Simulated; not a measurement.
A set of 12 reactions (ligand exchange), with CCSD(T)/CBS values in kJ/mol:

```
                                                              reaction     ΔE
              `C[Se][SnH2][Cl]` + `FCS` → `FC[S][SnH2][Cl]` + `C[SeH]`   21.0
               `C[NH][In]([F])[F]` + H₂S → `[F][In]([F])[SH]` + CH₃NH₂  -78.7
               `C=NB(C)[SiH3]` + `CCB(O)S` → `CCB(S)O[SiH3]` + `C=NBC`  -93.7
                   `O[B](O)[SbH2]` + `C=C=N` → `C=C=[N][SbH2]` + `OBO`  -19.6
                                      `O[SiH]` + HBr → `[SiH]Br` + H₂O   -1.5
                          `C[SiH](N)[SeH]` + H₂S → `C[SiH](N)S` + H₂Se    4.6
   `C[B](C)[SnH3]` + `O[SiH2][SiH3]` → `[SiH3][SiH2][O][SnH3]` + `CBC`  -42.3
             `[CH3][Ge][O][SiH3]` + NH₃ → `[CH3][Ge][NH2]` + `O[SiH3]`   24.4
                              `F[SiH]1BC1` + HCl → `Cl[SiH]1BC1` + H–F   15.6
                    `N[SiH2]N[SiH2]O` + HCl → `N[SiH2]N[SiH2]Cl` + H₂O   -6.9
      `C[N](C)[Zr]([I])([I])[I]` + HI → `[I][Zr]([I])([I])[I]` + `CNC`  -55.3
`C[SiH2][SiH2][SiH2]F` + `CC[SeH]` → `CC[Se][SiH2]C` + `F[SiH2][SiH3]`  -57.0
```

Computed with an electronic-structure code on PBE0-D4/def2-TZVP structures; ΔE is electronic, products minus reactants. CCSD(T)/CBS adds triple-zeta CCSD(T) − MP2 to the extrapolated MP2 energy (def2 sets, frozen cores). This one scheme is used for every species. DFT in def2-TZVPP. B3LYP here is the variant with VWN-RPA as its local correlation; programs differ in this. def2 core potentials past Kr. For Br, Ge, I, In, Sb, Se, Sn, Zr outer-core shells are correlated without core-valence functions, which leaves a few kJ/mol of doubt a bond. Scalar relativity is left out up to krypton. One conformer a species, not always the lowest. Close contacts that the SMILES don't draw, and that count in the energies: H···Zr 2.68 Å in `C[N](C)[Zr]([I])([I])[I]`.

Problem. Give the mean, mean absolute and largest difference (level minus CCSD(T)/CBS, kJ/mol) for: PBE-D4, PBE0-D4, B3LYP-D4, ωB97X-V, B2PLYP, r2SCAN, PBE0, SCS-MP2/def2-TZVPP, CCSD/def2-TZVPP, CCSD(T)/def2-TZVPP, HF/def2-QZVPP, SCS-MP2/def2-QZVPP, HF/CBS(def2), CCSD/CBS(def2). (An estimate is asked.)

Solution. The program gave:
```json
{"level": "PBE-D4", "mean": "2.5", "mean absolute": "7.1", "largest": "25.2"}
{"level": "PBE0-D4", "mean": "0.8", "mean absolute": "6.3", "largest": "15.9"}
{"level": "B3LYP-D4", "mean": "0.0", "mean absolute": "3.2", "largest": "-6.5"}
{"level": "ωB97X-V", "mean": "1.6", "mean absolute": "4.0", "largest": "9.7"}
{"level": "B2PLYP", "mean": "-0.9", "mean absolute": "4.3", "largest": "-7.9"}
{"level": "r2SCAN", "mean": "0.4", "mean absolute": "3.7", "largest": "-8.9"}
{"level": "PBE0", "mean": "0.5", "mean absolute": "6.6", "largest": "16.7"}
{"level": "SCS-MP2/def2-TZVPP", "mean": "-1.3", "mean absolute": "4.7", "largest": "-10.8"}
{"level": "CCSD/def2-TZVPP", "mean": "2.0", "mean absolute": "3.5", "largest": "8.6"}
{"level": "CCSD(T)/def2-TZVPP", "mean": "2.0", "mean absolute": "2.9", "largest": "7.1"}
{"level": "HF/def2-QZVPP", "mean": "-5.7", "mean absolute": "12.4", "largest": "-30.2"}
{"level": "SCS-MP2/def2-QZVPP", "mean": "-2.5", "mean absolute": "4.6", "largest": "-10.8"}
{"level": "HF/CBS(def2)", "mean": "-5.8", "mean absolute": "12.6", "largest": "-30.5"}
{"level": "CCSD/CBS(def2)", "mean": "0.0", "mean absolute": "1.3", "largest": "-4.4"}
```

The largest T1 diagnostic in the set is 0.016, for `[F][In]([F])[SH]` (customary mark 0.02).

CCSD(T)/CBS is a level of theory with its own doubt, and the functionals carry their triple-zeta basis error, so these figures describe this set and don't rank the functionals.

Wall-clock times of runs on species here (2 to 15 atoms): PBE-D4/def2-TZVPP single point (45 runs), 0.2 to 6 s each on 2 to 4 threads, plus one NVIDIA H100 GPU for 5 of the runs; B3LYP-D4/def2-TZVPP single point (45 runs), 0.25 to 11 s each on 2 to 4 threads, plus one NVIDIA H100 GPU for 5 of the runs; wB97X-V/def2-TZVPP single point (45 runs), 0.4 to 16 s each on 2 to 4 threads, plus one NVIDIA H100 GPU for 5 of the runs; MP2/def2-QZVPP single point (32 runs), 4 to 37 s each on 2 to 4 threads, plus one NVIDIA H100 GPU for 6 of the runs; CCSD(T)/def2-TZVPP single point (45 runs), 0.25 s to 8 min each on 2 to 4 threads, plus one NVIDIA H100 GPU for 8 of the runs; PBE0-D4/def2-TZVP vibrational analysis (33 runs), 0.8 s to 7.9 min each on 2 to 4 threads, plus one NVIDIA H100 GPU for 2 of the runs. They ran on various AMD EPYC, Arm Neoverse and Intel Xeon processors (where recorded). Some hosts and some GPUs were shared, and the program was a development build.
